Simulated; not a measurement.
Calculated with an electronic-structure code (gas phase, PBE0-D4/def2-TZVP geometries, no zero-point term in ΔE). CCSD(T)/CBS is the MP2 limit (def2-TZVPP, def2-QZVPP) plus CCSD(T) − MP2 in def2-TZVPP, frozen cores. This one scheme is used for every species. Functionals use def2-TZVPP. B3LYP here is the variant with VWN-RPA as its local correlation; programs differ in this. One conformer a species, not always the lowest.

`CC[N](C)[Al]([Cl])[Cl]` + NH₃ → `[NH2][Al]([Cl])[Cl]` + `CCNC`  (ligand exchange at the Al–N bond)

```csv
level,ΔE (kJ/mol),difference from CCSD(T)/CBS
PBE-D4,-0.9,0.7
PBE0-D4,-3.4,-1.8
ωB97X-V,-5.5,-3.9
ωB97M-V,-4.5,-2.9
r2SCAN,-7.6,-6.0
PBE0,-10.7,-9.1
B3LYP,-14.5,-12.9
HF/def2-TZVPP,-23.2,-21.6
SCS-MP2/def2-TZVPP,-2.2,-0.6
CCSD/def2-TZVPP,-4.8,-3.2
CCSD(T)/def2-TZVPP,-0.9,0.7
HF/def2-QZVPP,-23.4,-21.8
MP2/def2-QZVPP,1.1,2.7
SCS-MP2/def2-QZVPP,-3.0,-1.4
HF/CBS(def2),-23.5,-21.9
CCSD/CBS(def2),-5.6,-4.0
CCSD(T)/CBS,-1.6,0
```

Largest T1 diagnostic among the species: 0.010.

The D4 term adds +12.2 kJ/mol with B3LYP and +7.3 kJ/mol with PBE0; it sums over pairs of atoms, weighted by their polarisabilities, and B3LYP, whose exchange is more repulsive, gets the larger term. In def2-TZVPP, CCSD(T) changes the Hartree–Fock value by +22.3 kJ/mol (the triples alone add +3.9 kJ/mol) and MP2 changes it by +24.8 kJ/mol.

CCSD(T)/CBS has its own doubt, a few kJ/mol and more with outer-core shells, so smaller differences from it don't rank the levels.

Wall times of runs on species here (4 to 15 atoms): PBE-D4/def2-TZVPP single point (4 runs), 1.1 to 15 s each on 2 to 4 threads, plus one NVIDIA H100 GPU for one of the runs; PBE0-D4/def2-TZVP vibrational analysis (3 runs), 7.5 s to 2 min each on 2 to 4 threads. The processor was AMD EPYC 7R13 (where recorded). Some hosts and some GPUs were shared with other jobs. The program was a development build.
